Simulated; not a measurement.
`C=CCC(C)C` + `[SiH3]O[Si]S` → `CS[Si]O[SiH3]` + `C=CCCC`  (substitution at a C–C bond)

Isolated molecules relaxed with PBE0-D4/def2-TZVP; ΔE leaves out vibrations. CBS: MP2 limit from def2 TZ/QZ plus the TZ coupled-cluster correction, frozen cores. This one scheme is used for every species. DFT in def2-TZVPP. B3LYP here is the variant with VWN-RPA as its local correlation; programs differ in this. Each species was taken in one conformer, which may not be the lowest.

Task: Is it downhill or uphill in electronic energy at CCSD(T)/CBS, and by how much? (Estimate.)

Result: The calculation gave: Uphill: ΔE = +0.14 eV.

Task: What do these levels give: PBE-D4, B3LYP-D4, B2PLYP, r2SCAN, B3LYP, MP2/def2-TZVPP? (Best estimate.)

Result: the program gave: PBE-D4 0.06, B3LYP-D4 0.08, B2PLYP 0.09, r2SCAN 0.08, B3LYP 0.04, MP2/def2-TZVPP 0.17 eV.

Largest T1 diagnostic among the species: 0.015.

In def2-TZVPP, CCSD(T) changes the Hartree–Fock value by +0.07 eV (the triples alone add −0.01 eV) and MP2 changes it by +0.08 eV. The D4 term adds +0.04 eV with B3LYP and +0.02 eV with PBE0; it sums over pairs of atoms, weighted by their polarisabilities, and B3LYP, whose exchange is more repulsive, gets the larger term.

Wall-clock times of runs on species here: PBE0-D4/def2-TZVP vibrational analysis (2 runs), 2.1 to 2.2 min each. They ran on 2 to 4 threads of AMD EPYC 7R13 or Intel Xeon Platinum 8488C. Shared hosts; development build.
